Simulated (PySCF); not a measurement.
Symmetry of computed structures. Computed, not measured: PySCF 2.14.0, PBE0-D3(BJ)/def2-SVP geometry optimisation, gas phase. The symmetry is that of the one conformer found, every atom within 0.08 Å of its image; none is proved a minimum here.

What symmetry has `[CH2:1]=[C:2]([CH3:3])[GeH3:4]` with H–C3–C2–C1 0° (nearest H), H–Ge4–C2–C1 -1° (nearest H)?

Cs; asymmetric top; symmetry number 1; 2 operations, which sort the 12 atoms into 10 sets; dipole 0.67 D, in the ab plane, which is the mirror; A, B, C = 8468, 2842, 2216 MHz; heavy atoms equivalent by symmetry: none.

`C1[CH2][GeH2][CH2]1`: symmetry, top, dipole?

Cs; asymmetric top; symmetry number 1; 2 operations, which sort the 12 atoms into 9 sets; dipole 0.34 D, in the ac plane, which is the mirror.

`[O:1]=[C:2]([F:3])[C:4]([F:5])([F:6])[F:7]`: symmetry, top, dipole?

Cs; asymmetric top; symmetry number 1; 2 operations, which sort the 7 atoms into 6 sets; dipole 0.72 D, in the ab plane, which is the mirror; heavy atoms equivalent by symmetry: F5/F6.

`[CH3][GeH2][CH]=C` (GeH2Me(vinyl)): symmetry, top, dipole?

C1; near-prolate asymmetric top; symmetry number 1; this conformer is chiral (no improper operation); dipole 0.67 D.

What symmetry has `O[SiH3]`?

Cs; near-prolate asymmetric top; symmetry number 1; 2 operations, which sort the 6 atoms into 5 sets; dipole 1.40 D, in the ab plane, which is the mirror; A, B, C = 76305, 13591, 13330 MHz.

`[CH2:1]=[CH:2][CH2:3][NH:4][SiH2:5][AsH2:6]` with C1–C2–C3–N4 0°, C2–C3–N4–Si5 -83°, C3–N4–Si5–As6 -36°, N4–Si5–As6–H 177° and 85°: symmetry, top, dipole?

C1; near-prolate asymmetric top; symmetry number 1; this conformer is chiral (no improper operation); dipole 1.28 D; A, B, C = 3111, 871.9, 797.2 MHz.

Time and hardware: 6 timed runs behind this (PBE0-D3(BJ)/def2-SVP geometry optimisation; inputs of 6 to 16 atoms) took 3 s to 2.2 min of wall time each (median 29 s), on one thread of Arm Neoverse V2 or Intel Xeon Platinum 8488C (where recorded). Some hosts were shared, so the times are rough.
